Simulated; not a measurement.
Initial-state core-level shifts of neutral californium when its valence configuration changes from [Rn] 5f10 7s2. Calculated with a radial shooting solver on a logarithmic mesh with Libxc functionals: scalar-relativistic Kohn-Sham, PBEsol, spin-unpolarised, spherical densities, point nucleus. Shifts are changes of the shell-averaged eigenvalues in eV (positive: less bound).

| valence | 1s | 2p | 3p | 4p |
|---|---|---|---|---|
| 5f8 6d2 7s2 | -10.341 | -10.802 | -11.481 | -11.349 |
| 5f9 7s2 7p1 | -7.756 | -8.006 | -8.279 | -8.234 |
| 5f10 7p2 | -3.422 | -3.388 | -3.360 | -3.370 |
| 5f10 7s1 7p1 | -1.811 | -1.794 | -1.780 | -1.785 |
| 5f11 7s1 | +4.458 | +4.640 | +4.834 | +4.823 |
| 5f10 7s1.5 7p0.5 | -0.937 | -0.929 | -0.922 | -0.925 |
| 5f10 6d1 7s1 | +0.081 | +0.116 | +0.108 | +0.109 |
| 5f9.5 7s2 7p0.5 | -3.787 | -3.903 | -4.029 | -4.012 |
| 5f8 7s2 7p2 | -16.149 | -16.713 | -17.335 | -17.197 |

Timing: 10 timed runs behind this needed 0.26 to 1.5 s of wall time each (median 0.29 s), on one thread (processor not recorded).
